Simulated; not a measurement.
```yaml
crystal:
  periodic: [false, false, false]
  atoms:
    - {symbol: W, position_ang: [-1.037380, -1.238771, -0.111948]}
    - {symbol: W, position_ang: [0.275507, 0.545620, -1.033416]}
    - {symbol: W, position_ang: [0.714238, 0.598418, 1.324920]}
    - {symbol: Se, position_ang: [-0.148923, 2.682486, 0.516639]}
    - {symbol: Se, position_ang: [0.488118, -2.007943, -1.792626]}
    - {symbol: Se, position_ang: [2.715479, 0.327875, 0.034556]}
    - {symbol: Se, position_ang: [-0.630508, -1.253903, 2.372034]}
    - {symbol: Se, position_ang: [-2.376531, 0.346228, -1.310160]}
basis:
  gaussian: {orbitals: def2-TZVP, initial_orbitals: start.molden}
magnetization: {spin_polarized: true, initial_magnetization: 2}
hamiltonian: {xc: pbe0, dispersion: d4}
scf: {omitted_lower_state_checks: [starts]}
output: {orbitals: {seedname: orbitals}}
```

The file start.molden holds the orbitals of an earlier run on this structure, at another level or in another basis.

```sh
$ dft run in.yaml --threads 4 --pin off --events-out ev --progress --plain --max-ram 6963MiB
```

(1) Does this run fit into the memory that it is given?

Results:

(1) No. It has 360 basis functions, and the program plans for 8 GiB where 7 GiB are given.

The PBE0-D4/def2-TZVP single point behind this (8 atoms in its input) lasted 7 s of wall time on 4 threads of Arm Neoverse V1. The host was shared, so the time is rough. The program was a development build.
